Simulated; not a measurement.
Consider the formal exchange of groups at a Zn–C bond: `[NH2][Zn][CH2]C=O` + Br₂ → `[NH2][Zn][Br]` + `O=CCBr`.

Gas-phase electronic energies from the program, PBE0-D4/def2-TZVP geometries. CBS: MP2 limit from def2 TZ/QZ plus the TZ coupled-cluster correction, frozen cores. DFT in def2-TZVPP. For Br outer-core shells are correlated without core-valence functions, which leaves a few kJ/mol of doubt a bond. Scalar relativity is left out up to krypton. One conformer a species, not always the lowest.

| level | ΔE (kcal/mol) |
| --- | --- |
| ωB97M-V | -41.1 |
| r2SCAN | -40.3 |
| CCSD/def2-TZVPP | -44.0 |
| MP2/CBS(def2) | -44.1 |

**Question.** What does CCSD(T)/CBS give? (An estimate is asked.)

**Answer.** The calculation gave: -43.2 kcal/mol. The listed levels differ from it by 2.1, 2.9, -0.8, -0.9 kcal/mol.

Largest T1 diagnostic among the species: 0.016.

In def2-TZVPP, CCSD(T) changes the Hartree–Fock value by +8.1 kcal/mol (the triples alone add +1.2 kcal/mol) and MP2 by +7.2 kcal/mol. From PBE to PBE0 (25 % exact exchange), in def2-TZVPP and without D4, ΔE moves by −4.0 kcal/mol.

Wall times of runs on species here (2 to 10 atoms): PBE0-D4/def2-TZVPP single point (4 runs), 0.8 to 3.4 s each; PBE0-D4/def2-TZVP vibrational analysis (3 runs), 4.8 to 88 s each. They ran on 2 to 4 threads of various AMD EPYC, Arm Neoverse and Intel Xeon processors (where recorded). Some hosts were shared with other jobs. The program was a development build.
